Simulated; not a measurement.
All-electron atom: Tb2+ in [Xe] 4f9 (the NIST ground configuration).

All-electron calculation, scalar-relativistic Kohn-Sham, LDA (Slater exchange, Perdew-Wang correlation), spin-polarised, spherical densities, finite nucleus; open shells are filled with parallel spins first (spin-orbit coupling, left out, can overturn this in heavy ions); Fermi nuclear charge, rms radius 5.06 fm. Program: a radial shooting solver on a logarithmic mesh with Libxc functionals.

Energy parts (hartree):
part                       energy
total                 -11699.7907
kinetic                12587.3046
electron-nucleus      -28566.8634
Hartree                 4527.7764
exchange-correlation    -248.0083

Orbitals (lengths in bohr, moments of r in powers of bohr; r(max) is where P^2 peaks):
[
 {"orbital": "1s up", "occ.": "1", "eigenvalue (hartree)": "-1904.238", "r(max)": "0.01366", "<r^2>": "0.0006325", "<r>": "0.02152", "<1/r>": "73.03"},
 {"orbital": "1s down", "occ.": "1", "eigenvalue (hartree)": "-1904.238", "r(max)": "0.01366", "<r^2>": "0.0006325", "<r>": "0.02152", "<1/r>": "73.03"},
 {"orbital": "2s up", "occ.": "1", "eigenvalue (hartree)": "-316.1265", "r(max)": "0.07757", "<r^2>": "0.009902", "<r>": "0.09157", "<1/r>": "16.96"},
 {"orbital": "2s down", "occ.": "1", "eigenvalue (hartree)": "-316.1236", "r(max)": "0.07757", "<r^2>": "0.009901", "<r>": "0.09156", "<1/r>": "16.96"},
 {"orbital": "2p up", "occ.": "3", "eigenvalue (hartree)": "-281.1230", "r(max)": "0.06281", "<r^2>": "0.007992", "<r>": "0.08091", "<1/r>": "15.80"},
 {"orbital": "2p down", "occ.": "3", "eigenvalue (hartree)": "-281.1210", "r(max)": "0.06281", "<r^2>": "0.007991", "<r>": "0.08091", "<1/r>": "15.80"},
 {"orbital": "3s up", "occ.": "1", "eigenvalue (hartree)": "-70.50710", "r(max)": "0.2200", "<r^2>": "0.06565", "<r>": "0.2397", "<1/r>": "6.227"},
 {"orbital": "3s down", "occ.": "1", "eigenvalue (hartree)": "-70.43675", "r(max)": "0.2199", "<r^2>": "0.06558", "<r>": "0.2396", "<1/r>": "6.231"},
 {"orbital": "3p up", "occ.": "3", "eigenvalue (hartree)": "-59.70804", "r(max)": "0.2160", "<r^2>": "0.06584", "<r>": "0.2384", "<1/r>": "5.849"},
 {"orbital": "3p down", "occ.": "3", "eigenvalue (hartree)": "-59.63824", "r(max)": "0.2159", "<r^2>": "0.06575", "<r>": "0.2382", "<1/r>": "5.853"},
 {"orbital": "3d up", "occ.": "5", "eigenvalue (hartree)": "-45.58765", "r(max)": "0.1764", "<r^2>": "0.05517", "<r>": "0.2167", "<1/r>": "5.551"},
 {"orbital": "3d down", "occ.": "5", "eigenvalue (hartree)": "-45.53317", "r(max)": "0.1763", "<r^2>": "0.05507", "<r>": "0.2165", "<1/r>": "5.555"},
 {"orbital": "4s up", "occ.": "1", "eigenvalue (hartree)": "-14.40505", "r(max)": "0.5049", "<r^2>": "0.3316", "<r>": "0.5419", "<1/r>": "2.629"},
 {"orbital": "4s down", "occ.": "1", "eigenvalue (hartree)": "-14.25259", "r(max)": "0.5047", "<r^2>": "0.3317", "<r>": "0.5419", "<1/r>": "2.628"},
 {"orbital": "4p up", "occ.": "3", "eigenvalue (hartree)": "-10.84699", "r(max)": "0.5271", "<r^2>": "0.3750", "<r>": "0.5741", "<1/r>": "2.413"},
 {"orbital": "4p down", "occ.": "3", "eigenvalue (hartree)": "-10.69627", "r(max)": "0.5270", "<r^2>": "0.3754", "<r>": "0.5743", "<1/r>": "2.412"},
 {"orbital": "4d up", "occ.": "5", "eigenvalue (hartree)": "-5.95958", "r(max)": "0.5468", "<r^2>": "0.4523", "<r>": "0.6241", "<1/r>": "2.125"},
 {"orbital": "4d down", "occ.": "5", "eigenvalue (hartree)": "-5.81197", "r(max)": "0.5468", "<r^2>": "0.4539", "<r>": "0.6250", "<1/r>": "2.122"},
 {"orbital": "4f up", "occ.": "7", "eigenvalue (hartree)": "-0.67893", "r(max)": "0.5542", "<r^2>": "1.031", "<r>": "0.8766", "<1/r>": "1.527"},
 {"orbital": "4f down", "occ.": "2", "eigenvalue (hartree)": "-0.55244", "r(max)": "0.5568", "<r^2>": "1.185", "<r>": "0.9249", "<1/r>": "1.484"},
 {"orbital": "5s up", "occ.": "1", "eigenvalue (hartree)": "-2.29752", "r(max)": "1.177", "<r^2>": "1.957", "<r>": "1.319", "<1/r>": "1.006"},
 {"orbital": "5s down", "occ.": "1", "eigenvalue (hartree)": "-2.22114", "r(max)": "1.186", "<r^2>": "2.002", "<r>": "1.333", "<1/r>": "0.9932"},
 {"orbital": "5p up", "occ.": "3", "eigenvalue (hartree)": "-1.45367", "r(max)": "1.342", "<r^2>": "2.732", "<r>": "1.551", "<1/r>": "0.8422"},
 {"orbital": "5p down", "occ.": "3", "eigenvalue (hartree)": "-1.39693", "r(max)": "1.357", "<r^2>": "2.824", "<r>": "1.576", "<1/r>": "0.8267"}
]

The highest occupied level is 4f down at -15.033 eV. The spin density at the nucleus is -0.21 e/bohr^3 (1s 0.01, 2s -1.09, 3s -11.18, 4s 1.52, 5s 10.54). Spin moment in Bohr magnetons: 5. For comparison, the ionisation energy in NIST's Atomic Spectra Database is 21.82 eV (semi-empirical). In exact Kohn-Sham theory the highest level is minus the ionisation energy, but local and semilocal functionals leave it too shallow, through self-interaction and a potential that decays too fast; potentials with the right tail come closer. The electron density at the nucleus is 7.173e+05 e/bohr^3 (large components only). Summed over all electrons, <r^2> = 38.80 bohr^2, which gives a Langevin (diamagnetic) susceptibility term of -30.7 x 10^-6 cm^3/mol. The density falls to 0.001 e/bohr^3 at r = 3.42 bohr.

Time and hardware: the calculation behind this took 0.24 s (wall time) on one thread of Arm Neoverse V2. The host was shared, so the time is rough.
